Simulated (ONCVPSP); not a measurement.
Plane-wave convergence, ONCV potential for I (Z = 53)

```json
{
 "Element": "iodine",
 "Generator": "ONCVPSP 4.0.1",
 "Type": "optimised norm-conserving Vanderbilt (ONCV)",
 "Functional": "Wu-Cohen",
 "Relativity": "scalar-relativistic",
 "Frozen core": "[Ar] 3d10",
 "Valence charge": "25",
 "Reference configuration": "4s2 4p6 4d10 5s2 5p5",
 "Partial waves": "4s+5s: rc 1.00 bohr, ncon 4, nbas 7, qcut 11.6 1/bohr, 2 projectors; 4p+5p: rc 1.05 bohr, ncon 4, nbas 8, qcut 14.8 1/bohr, 3 projectors, debl 1.5 Ha; 4d: rc 1.35 bohr, ncon 5, nbas 9, qcut 9.7 1/bohr, 2 projectors, debl 1.6 Ha",
 "Local potential": "polynomial inside 0.60 bohr (lpopt 4, dvloc0 2 Ha)",
 "Core correction": "none"
}
```

In the d channel the program set the typed energies aside and used -1.845, 0.250 Ha.

**Question.** For each optimised wave give the share of its norm inside rc, the residual kinetic energy above qcut (Ha) and the cutoffs (Ha) for errors of 10, 1, 0.1 and 0.01 mHa per electron.

**Answer.**

```json
{"wave": "4s", "norm inside rc": "0.859", "residual KE": "3.9e-05", "10 mHa": "46.8", "1 mHa": "56.2", "0.1 mHa": "63.9", "0.01 mHa": "116.1"}
{"wave": "5s", "norm inside rc": "0.060", "residual KE": "3.0e-05", "10 mHa": "42.2", "1 mHa": "53.8", "0.1 mHa": "62.8", "0.01 mHa": "87.4"}
{"wave": "4p", "norm inside rc": "0.836", "residual KE": "1.2e-07", "10 mHa": "56.0", "1 mHa": "71.7", "0.1 mHa": "84.0", "0.01 mHa": "93.7"}
{"wave": "5p", "norm inside rc": "0.041", "residual KE": "4.4e-08", "10 mHa": "37.9", "1 mHa": "61.6", "0.1 mHa": "77.5", "0.01 mHa": "89.6"}
{"wave": "p projector 3", "norm inside rc": "0.033", "residual KE": "6.3e-08", "10 mHa": "38.5", "1 mHa": "62.4", "0.1 mHa": "78.6", "0.01 mHa": "90.6"}
{"wave": "4d", "norm inside rc": "0.880", "residual KE": "4.5e-04", "10 mHa": "37.4", "1 mHa": "44.5", "0.1 mHa": "96.8", "0.01 mHa": "158.7"}
{"wave": "d projector 2", "norm inside rc": "0.033", "residual KE": "7.4e-05", "10 mHa": "29.3", "1 mHa": "38.7", "0.1 mHa": "46.3", "0.01 mHa": "70.3"}
```

The occupied waves need 72 Ha and 97 Ha for 1 and 0.1 mHa.

Cost: the ONCVPSP run behind this took 3.9 s on one thread (processor not recorded).
